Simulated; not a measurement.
Correlation energies from several functionals, in hartree. Species: N4+ [He] 2s1; Mn2+ [Ar] 3d5; Rg [Rn] 5f14 6d10 7s1; Mc [Rn] 5f14 6d10 7s2 7p3; Cd+ [Kr] 4d10 5s1. Method: non-relativistic Kohn-Sham, exchange-only PBE, spin-polarised, spherical densities, point nucleus; computed with a radial shooting solver on a logarithmic mesh with Libxc functionals. Every spin shell is full or empty, so the densities are truly spherical. Functionals are evaluated on that one density, not self-consistently.

PW92: N4+ -0.21461; Mn2+ -1.9745; Rg -12.083; Mc -12.514; Cd+ -4.5050
VWN5: N4+ -0.21564; Mn2+ -1.9845; Rg -12.129; Mc -12.562; Cd+ -4.5250
PZ: N4+ -0.21381; Mn2+ -1.9632; Rg -12.100; Mc -12.532; Cd+ -4.5024
Chachiyo: N4+ -0.21098; Mn2+ -1.9363; Rg -11.964; Mc -12.392; Cd+ -4.4449
PBE: N4+ -0.056891; Mn2+ -1.0035; Rg -7.3451; Mc -7.6146; Cd+ -2.5071
PBEsol: N4+ -0.073701; Mn2+ -1.1555; Rg -8.1586; Mc -8.4569; Cd+ -2.8374
LYP: N4+ -0.074518; Mn2+ -1.0325; Rg -6.1957; Mc -6.3883; Cd+ -2.3914
P86: N4+ -0.065680; Mn2+ -1.1347; Rg -8.2077; Mc -8.5126; Cd+ -2.8381
AM05: N4+ -0.18783; Mn2+ -1.8118; Rg -11.465; Mc -11.882; Cd+ -4.1951
OP (B88): N4+ -0.078154; Mn2+ -0.99629; Rg -6.1151; Mc -6.3034; Cd+ -2.3236
TPSS: N4+ -0.055113; Mn2+ -1.0068; Rg -7.3385; Mc -7.6067; Cd+ -2.5078
SCAN: N4+ -0.055974; Mn2+ -1.0008; Rg -7.3986; Mc -7.6662; Cd+ -2.5038
r2SCAN: N4+ -0.056074; Mn2+ -1.0077; Rg -7.3972; Mc -7.6682; Cd+ -2.5177
B95: N4+ -0.077193; Mn2+ -1.1899; Rg -9.1850; Mc -9.5368; Cd+ -3.0478
Tao-Mo: N4+ -0.039723; Mn2+ -0.94600; Rg -7.2171; Mc -7.4813; Cd+ -2.4209

Timing: 5 timed runs behind this took 0.08 to 0.4 s of wall time each (median 0.23 s), on one thread (processor not recorded).
